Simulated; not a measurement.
Computed with an electronic-structure code on PBE0-D4/def2-TZVP structures; ΔE is electronic, products minus reactants. CCSD(T)/CBS adds triple-zeta CCSD(T) − MP2 to the extrapolated MP2 energy (def2 sets, frozen cores). Functionals use def2-TZVPP. B3LYP here is the variant with VWN-RPA as its local correlation; programs differ in this. def2 core potentials past Kr. For I, Se outer-core shells are correlated without core-valence functions, which leaves a few kJ/mol of doubt a bond. Scalar relativity is left out up to krypton. Each species was taken in one conformer, which may not be the lowest.

Consider the redistribution: `F[SiH2]I` + `CB(O)C=[Se]` → `CB(O)[SiH2]I` + `FC=[Se]`.

```csv
level,ΔE (kJ/mol)
PBE-D4,196.7
PBE0-D4,209.6
B2PLYP,230.7
r2SCAN,215.8
B3LYP,221.3
HF/def2-TZVPP,243.9
CCSD/def2-TZVPP,236.8
CCSD(T)/def2-TZVPP,233.2
```

What does CCSD(T)/CBS give? (Best estimate.)

The calculation gave: +236.9 kJ/mol. The listed levels differ from it by -40.2, -27.3, -6.2, -21.1, -15.6, 7.0, -0.1, -3.7 kJ/mol.

Largest T1 diagnostic among the species: 0.016.

From PBE to PBE0 (25 % exact exchange), in def2-TZVPP and without D4, ΔE moves by +13.1 kJ/mol.

CCSD(T)/CBS has its own doubt, a few kJ/mol and more with outer-core shells, so smaller differences from it don't rank the levels.

Wall-clock times of runs on species here (4 to 11 atoms): PBE-D4/def2-TZVPP single point (4 runs), 1.1 to 2.5 s each; CCSD(T)/def2-TZVPP single point (4 runs), 6 s to 2.9 min each. They ran on 2 to 4 threads of various Arm Neoverse and Intel Xeon processors (where recorded). Some hosts were shared, and the program was a development build.
